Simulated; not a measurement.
Basis-set extrapolation for `Cl[SiH]1CO[SiH2]1` (PBE0-D4/def2-TZVP geometry, frozen core, the Gaussian-basis code of the program). Multiplicity 1, RHF reference.

```tsv
	def2-TZVPP	def2-QZVPP
HF	-1153.143081	-1153.179238
MP2 correlation	-0.825453	-0.893584
CCSD(T) correlation	-0.915126	not run
```

Energies in hartree. Use E(X) = E(∞) + A·exp(−7.88·√X) for Hartree–Fock and E(X) = E(∞) + B·X^(−2.97) for correlation, with X = 3 and 4, and add CCSD(T) minus MP2 of the smaller set to the MP2 limit.

What is the CCSD(T) energy at the basis-set limit?

HF limit: -1153.179238 + (-0.036157) × 0.13774 = -1153.18422. MP2 limit: -0.893584 + (-0.068131) × 0.74074 = -0.94405. Higher-order term: -0.915126 − (-0.825453) = -0.08967. Total: -1154.21794 hartree, 4.35 eV below CCSD(T)/def2-TZVPP.

Wall-clock times of runs on this molecule (10 atoms): PBE0-D4/def2-TZVPP single point, 4.2 s; CCSD(T)/def2-TZVPP single point, 2.6 min. They ran on 4 threads of Arm Neoverse V1. The hosts were shared, so the times are rough. The program was a development build.
